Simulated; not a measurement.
The numbers below are computed, except where a source is named.
Trend from Rf2+ to Hs2+: ionisation energy by Delta-SCF between NIST ground configurations, and size. Level of theory: Dirac Kohn-Sham, PBEsol, spin-unpolarised, spherical densities, finite nucleus; open shells are shared between the two j in proportion to 2j + 1; Fermi nuclear charge, rms radius of each element as measured or else 0.836 A^(1/3) + 0.57 fm (a radial shooting solver on a logarithmic mesh with Libxc functionals).

species      configuration  IE (eV)  NIST (eV)       kind   -e(HOMO) (eV)  outermost  <r> outermost (bohr)  r at 0.001 e/bohr^3 (bohr)
Rf2+         [Rn] 5f14 7s2   24.099      23.84     theory  20.336 (7s1/2)      7s1/2                  2.83                        4.25
Db2+     [Rn] 5f14 6d2 7s1   24.476         23     theory  18.118 (6d5/2)      7s1/2                  2.76                        4.11
Sg2+     [Rn] 5f14 6d3 7s1   25.733       25.8  semi-emp.  19.520 (6d5/2)      7s1/2                  2.66                        4.08
Bh2+     [Rn] 5f14 6d4 7s1   26.930       26.7  semi-emp.  20.876 (6d5/2)      7s1/2                  2.57                        4.04
Hs2+     [Rn] 5f14 6d5 7s1   28.515       29.3  semi-emp.  22.195 (6d5/2)      7s1/2                  2.49                        3.99

Reference values: NIST Atomic Spectra Database (exp. = measured, semi-emp. = semi-empirical, theory = theoretical value adopted there). Spin polarisation and multiplet splitting are left out, so open shells lie too high by an amount that depends on their filling. Sharing an open shell by 2j + 1 raises it above the true ground level by a part of the spin-orbit splitting, which enters the differences from NIST.

Beside tabulated values, note that spin-unpolarised runs miss the spin-polarisation part of the exchange energy of open shells.

Time and hardware: 10 timed runs behind this needed 0.19 to 0.2 s of wall time each (median 0.2 s), on one thread (processor not recorded).
